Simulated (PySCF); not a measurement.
C₃H₁₀Si₂.
Numbering: `[CH3:1][SiH:2]1[CH2:3][SiH2:4][CH2:5]1` (hydrogens: H6, H7, H8 on C1; H9 on Si2; H10, H11 on C3; H12, H13 on Si4; H14, H15 on C5)

The same species was optimised twice, with GFN2-xTB and with PBE0-D3(BJ)/def2-SVP (PySCF), and the same property calculations (PySCF, gas phase) were run on both structures.

```csv
coordinate,GFN2-xTB,PBE0-D3(BJ)/def2-SVP,change
Si4–H12 (Å),1.465,1.497,+0.032
Si4–H13 (Å),1.466,1.497,+0.031
Si2–H9 (Å),1.471,1.499,+0.028
C1–Si2 (Å),1.897,1.876,-0.021
C1–H7 (Å),1.086,1.102,+0.016
C1–H8 (Å),1.085,1.101,+0.016
C1–H6 (Å),1.085,1.101,+0.016
C5–H14 (Å),1.087,1.101,+0.014
C3–H10 (Å),1.087,1.101,+0.014
C3–Si4 (Å),1.918,1.904,-0.014
Si4–C5 (Å),1.918,1.904,-0.014
C3–H11 (Å),1.087,1.101,+0.014
Si2–C5 (Å),1.922,1.908,-0.014
C5–H15 (Å),1.087,1.101,+0.014
Si2–C3 (Å),1.922,1.909,-0.013
Si2–C3–Si4 (°),92.2,87.9,-4.3
Si2–C5–Si4 (°),92.2,87.9,-4.3
C3–Si4–C5 (°),87.9,92.0,+4.1
C3–Si2–C5 (°),87.7,91.7,+4.0
H10–C3–H11 (°),106.4,108.1,+1.7
H14–C5–H15 (°),106.4,108.1,+1.7
C5–Si2–H9 (°),114.8,113.5,-1.3
C3–Si2–H9 (°),114.8,113.6,-1.2
```

Rotational constants: A = 5608, B = 2053, C = 1832 MHz (GFN2-xTB) against A = 5391, B = 2185, C = 1917 MHz (PBE0-D3(BJ)/def2-SVP).

On the GFN2-xTB structure: C1s of C1 (eV) 289.97 [delta-SCF UKS SCAN, pcX-2 on the ionised atom, pcseg-1 elsewhere, spin-free X2C]; Si1s of Si2 (eV) 1845.94 [delta-SCF UKS SCAN, pcX-2 on the ionised atom, pcseg-1 elsewhere, spin-free X2C]; Si2p of Si2 (eV) 106.35 [delta-SCF UKS SCAN, pcX-2 on the ionised atom, pcseg-1 elsewhere, spin-free X2C]; C1s of C3 (eV) 289.15 [delta-SCF UKS SCAN, pcX-2 on the ionised atom, pcseg-1 elsewhere, spin-free X2C]; Si1s of Si4 (eV) 1845.99 [delta-SCF UKS SCAN, pcX-2 on the ionised atom, pcseg-1 elsewhere, spin-free X2C]; Si2p of Si4 (eV) 106.43 [delta-SCF UKS SCAN, pcX-2 on the ionised atom, pcseg-1 elsewhere, spin-free X2C].

Q: What do these properties become on the PBE0-D3(BJ)/def2-SVP structure?

A: 
```tsv
property	level	on GFN2-xTB	on PBE0-D3(BJ)/def2-SVP	change
C1s of C1 (eV)	delta-SCF UKS SCAN, pcX-2 on the ionised atom, pcseg-1 elsewhere, spin-free X2C	289.97	290.10	+0.13
Si1s of Si2 (eV)	delta-SCF UKS SCAN, pcX-2 on the ionised atom, pcseg-1 elsewhere, spin-free X2C	1845.94	1845.99	+0.05
Si2p of Si2 (eV)	delta-SCF UKS SCAN, pcX-2 on the ionised atom, pcseg-1 elsewhere, spin-free X2C	106.35	106.39	+0.04
C1s of C3 (eV)	delta-SCF UKS SCAN, pcX-2 on the ionised atom, pcseg-1 elsewhere, spin-free X2C	289.15	289.31	+0.16
Si1s of Si4 (eV)	delta-SCF UKS SCAN, pcX-2 on the ionised atom, pcseg-1 elsewhere, spin-free X2C	1845.99	1846.12	+0.13
Si2p of Si4 (eV)	delta-SCF UKS SCAN, pcX-2 on the ionised atom, pcseg-1 elsewhere, spin-free X2C	106.43	106.53	+0.10
```

The heavy atoms differ by 0.058 Å rms after alignment. Among all bonds Si4–H12 and Si4–H13 change most and about equally (+0.031 to +0.032 Å). Changes are differences of the printed values. Neither structure is proved a minimum here.

Time and hardware: 3 timed runs behind this (inputs of 15 atoms) took 56 to 79 s of wall time each, on one thread of Arm Neoverse N1 (where recorded). For example: PBE0-D3(BJ)/def2-SVP geometry optimisation, 56 s. Some hosts were shared, so the times are rough.
